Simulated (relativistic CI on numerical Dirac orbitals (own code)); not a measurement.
What each ingredient does to the levels of Ra¹⁸⁺

Base calculation: Dirac-Coulomb-Breit CI, separate exchange-only KLI orbitals for each configuration, model QED (radiative potential, 1s self-energy scaled to tabulated hydrogen-like ionisation energies), unscaled Slater integrals.

CI space (outside the closed core [Kr] 4d10 4f14): 5s2 5p6 5d2, 5s2 5p6 5d 5f, 5s2 5p5 5d3, 5s2 5p6 5d 6s, 5s2 5p6 5f2, 5s2 5p6 5d 5g, 5s 5p6 5d3, 5s2 5p6 5d 6p, 5s2 5p5 5d2 5f, 5s2 5p6 6s2, 5s2 5p6 5f 6s, 5s2 5p6 6s 6p, 5s2 5p6 5d 6d, 5s2 5p6 5f 6p, 5s2 5p6 5g2, 5s2 5p5 5d2 5g, 5s 5p6 5d2 5f, 5s2 5p6 6p2, 5s2 5p5 5d2 6s, 5s2 5p6 5d 7s, 5s2 5p6 5g 6s, 5s2 5p6 5d 6f, 5s2 5p6 5f 5g, 5s2 5p6 5d 7p, 5s2 5p5 5d2 6p, 5s 5p6 5d2 5g, 5s2 5p6 5g 6p, 5p6 5d4, 5p5 5d5. Double excitations out of closed p, d and f shells are left out; levels of such configurations are missing from the list, as are those of other unlisted configurations, and high levels can miss mixing partners. These lack a partner that the ground configuration has and come out too high: 5s2 5p5 5d2 5f, 5s2 5p5 5d2 5g, 5s 5p6 5d2 5f, 5s2 5p5 5d2 6s, 5s2 5p5 5d2 6p.

Variants: (1) configuration mixing switched off. Shifts of the energy above 5s2 5p6 5d2 3F_2, in cm⁻¹, for the lowest level and the first level of each name with at least 55 % of one term (blank where a level changes its place among those of its configuration and J or its character, or is not in the variant):

```csv
Level,Base,Δ(1)
5s2 5p6 5d2 3F_2,0,0
5s2 5p6 5d2 3P_0,34241,+863
5s2 5p6 5d2 3F_3,54652,-133
5s2 5p6 5d2 1G_4,75415,+918
5s2 5p6 5d2 3P_1,76537,+1131
5s2 5p6 5d2 3F_4,123947,+753
5s2 5p6 5d2 1S_0,179484,-1658
5s2 5p5 5d3 5D°_0,704066,-15316
5s2 5p6 5d 6s 3D_1,780267,-7623
5s2 5p6 5d 6s 3D_2,784030,-7270
5s2 5p5 5d3 3P°_1,820399,-13073
5s2 5p5 5d3 3I°_7,824646,-11293
5s2 5p6 5d 6s 3D_3,841280,-7734
5s2 5p6 5d 6s 1D_2,848562,-6954
```

At this charge energies of transitions that change n are usually good to better than 1 %, and those within a shell (Δn = 0) to a few per cent. Terms inside the open d or f shell come out 10 to 20 % too wide with unscaled integrals.

Ionisation energy from the two ground configurations alone: base 409.082 eV. The NIST ASD value (theoretical) is 409 eV.

LS names give the leading component of a level, which can be under half, so a name can repeat, a term be missing and a line seem to break the LS rules.

Cost: of two timed runs behind this, the shorter took 7 s of wall time and the longer 7.3 s, on one thread of Intel Xeon Platinum 8375C (Ice Lake). The hosts were shared with other jobs.
